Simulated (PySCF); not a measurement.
**Radiative rates from a computed spectrum**

Species: C6H12O.
SMILES with atom numbers: `[CH2:1]=[CH:2][O:3][CH2:4][CH2:5][CH2:6][CH3:7]` (hydrogens: H8, H9 on C1; H10 on C2; H11, H12 on C4; H13, H14 on C5; H15, H16 on C6; H17, H18, H19 on C7)

Theory: TDDFT B3LYP/def2-SVPD, vertical, gas phase, core orbitals frozen in the response (PySCF 2.14.0, density-fitted response routines). The structure is a single GFN2-xTB conformer in the gas phase; no vibrational or solvent corrections. Torsions of this conformer, `[CH2:1]=[CH:2][O:3][CH2:4][CH2:5][CH2:6][CH3:7]`: C1–C2–O3–C4 0°, C2–O3–C4–C5 180°, O3–C4–C5–C6 180°, C4–C5–C6–C7 180°.

Computed singlets with f of 0.002 or more:

```json
{"state": "S1", "E (eV)": "6.21", "f": "0.034"}
{"state": "S2", "E (eV)": "6.55", "f": "0.0063"}
{"state": "S3", "E (eV)": "6.68", "f": "0.0080"}
{"state": "S4", "E (eV)": "7.09", "f": "0.323"}
{"state": "S6", "E (eV)": "7.34", "f": "0.013"}
{"state": "S7", "E (eV)": "7.46", "f": "0.0023"}
{"state": "S8", "E (eV)": "7.84", "f": "0.0084"}
```

Problem. Turn these into Einstein A coefficients, radiative lifetimes, transition dipoles and integrated cross-sections.

Solution. For one non-degenerate pair of states in vacuum, A = 0.6670 f ν̃² s⁻¹ with ν̃ in cm⁻¹, τ = 1/A, |μ|² = 3f / (2ΔE) in atomic units, and the integrated cross-section is ∫σ dE = 109.76 f Mb·eV.

```tsv
state	A (s⁻¹)	τ	|μ| (D)	∫σ dE (Mb·eV)
S1	5.7×10⁷	18 ns	1.20	3.7
S2	1.2×10⁷	85 ns	0.50	0.69
S3	1.5×10⁷	65 ns	0.56	0.88
S4	7.1×10⁸	1.4 ns	3.47	35
S6	3.0×10⁷	33 ns	0.68	1.4
S7	5.5×10⁶	180 ns	0.28	0.25
S8	2.2×10⁷	45 ns	0.53	0.92
```

Leading configurations: S1 H→L (75%); S2 H→L+3 (61%); S3 H→L+2 (52%); S4 H→L+1 (92%); S6 H→L+5 (97%); S7 H→L+6 (91%); S8 H→L+7 (87%) (H = HOMO, L = LUMO).

These lifetimes count emission to the ground state at the vertical energy alone; relaxation of the geometry and all other decay channels are left out.

Problem. How much energy does a mole of photons resonant with S4 carry?

Solution. 7.092 eV × 96.485 = 684 kJ/mol (164 kcal/mol).

Problem. What is the integrated cross-section of all computed states together?

Solution. Σf = 0.396 over S1 to S8, so 109.76 × Σf ≈ 43.5 Mb·eV.

Problem. By what factor does the largest A in the list exceed the smallest?

Solution. S4 has 130 times the rate of S7.

The run took 46 s of wall time on one thread of an Arm Neoverse V1, shared host.
